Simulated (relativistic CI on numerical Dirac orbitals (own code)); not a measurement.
Radial Dirac CI calculation of Fm53+.

Command:

```sh
python run_levels.py task.json out
```

Input:

```
atom Fm  Z=100  charge=53  electrons=47
nucleus A=257  rms_radius_fm=5.8852
hamiltonian dirac-coulomb  breit=on  qed=on  c_scale=1
orbitals kli  potential=per-configuration
slater_scale 1
correlation none
mixing on
grid step=0.0125 r_max=2.8
scf mixing=0.4 start=green max_iterations=57 tolerance=0.05 node_fill=0.05
configurations
  [Kr] 4d10 4f
end
```

Output:

```
SCF 1: [Kr] 4d10 4f
 iter      energy (Ha)   residual   last orbital (Ha)
    1    -32476.952858   8.94e+00   -185.93333
    2    -32763.737111   4.96e+00   -147.87366
    3    -32885.581954   2.48e-01   -109.09753
    4    -32886.006392   1.61e-01   -110.14781
    5    -32886.121732   3.25e-03   -108.95237
orbital energies (Ha): 3d5/2 -260.7342  4s -158.4315  4p1/2 -151.7376  4p3/2 -135.5685  4d3/2 -125.3105  4d5/2 -122.2124  4f5/2 -109.9316  4f7/2 -108.9524
configuration averages (Ha): Dirac-Coulomb, Breit, QED
  4f                          -32886.121732   50.193183   36.628616
levels: no., configuration, term, J, E (cm-1), weight
   1 4f                     2F*  5/2              0.0  1.00
   2 4f                     2F*  7/2         200661.5  1.00
lowest total energy -32799.822380 Ha
end: converged
```

Against the reference input this run has: SCF tolerance 0.05. The reference run ends at -32799.822602 Ha with Breit and QED terms. The iteration limit was 57 against 150. This setting is bad on purpose; its numbers may not be properties of the ion.
